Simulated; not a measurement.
Fm V, configuration [Hg] 5f11 6p5 (not the ground configuration). Calculated with a radial shooting solver on a logarithmic mesh with Libxc functionals: scalar-relativistic Kohn-Sham, LDA (Slater exchange, Perdew-Wang correlation), spin-unpolarised, spherical densities, finite nucleus; Fermi nuclear charge, rms radius 5.89 fm (estimated from 0.836 A^(1/3) + 0.57 fm).

Normalised radial functions P(r) = r R(r), r in bohr:

| r | 5d | 5f |
|---|---|---|
| 0.0009004 | 0.0000 | 0.0000 |
| 0.001201 | 0.0001 | 0.0000 |
| 0.001602 | 0.0001 | 0.0000 |
| 0.002154 | 0.0003 | 0.0000 |
| 0.002872 | 0.0007 | 0.0000 |
| 0.003831 | 0.0014 | 0.0000 |
| 0.005151 | 0.0031 | 0.0000 |
| 0.00687 | 0.0065 | 0.0001 |
| 0.009163 | 0.0133 | 0.0002 |
| 0.01232 | 0.0275 | 0.0005 |
| 0.01643 | 0.0542 | 0.0014 |
| 0.02209 | 0.1042 | 0.0038 |
| 0.02946 | 0.1856 | 0.0098 |
| 0.0393 | 0.3052 | 0.0243 |
| 0.05283 | 0.4511 | 0.0573 |
| 0.07047 | 0.5529 | 0.1216 |
| 0.09398 | 0.4993 | 0.2316 |
| 0.1264 | 0.1695 | 0.3878 |
| 0.1685 | -0.3629 | 0.5290 |
| 0.2248 | -0.7610 | 0.5467 |
| 0.3022 | -0.5661 | 0.3133 |
| 0.4031 | 0.2549 | -0.1626 |
| 0.5376 | 1.1139 | -0.6991 |
| 0.7228 | 1.3477 | -1.0303 |
| 0.964 | 0.9442 | -1.0144 |
| 1.286 | 0.4236 | -0.7676 |
| 1.729 | 0.1146 | -0.4557 |
| 2.306 | 0.0184 | -0.2135 |
| 3.075 | 0.0014 | -0.0720 |
| 4.135 | 0.0000 | -0.0146 |

5d: eigenvalue -182.23 eV, 2 radial nodes at r = 0.139, 0.373 bohr, <r> = 0.742 bohr, 90 % of the charge inside 1.08 bohr. 5f: eigenvalue -49.515 eV, 1 radial node at r = 0.369 bohr, <r> = 1.04 bohr, 90 % of the charge inside 1.64 bohr.

Cost: the calculation behind this took 0.17 s on one thread of Arm Neoverse V2. The host was shared, so the time is rough.
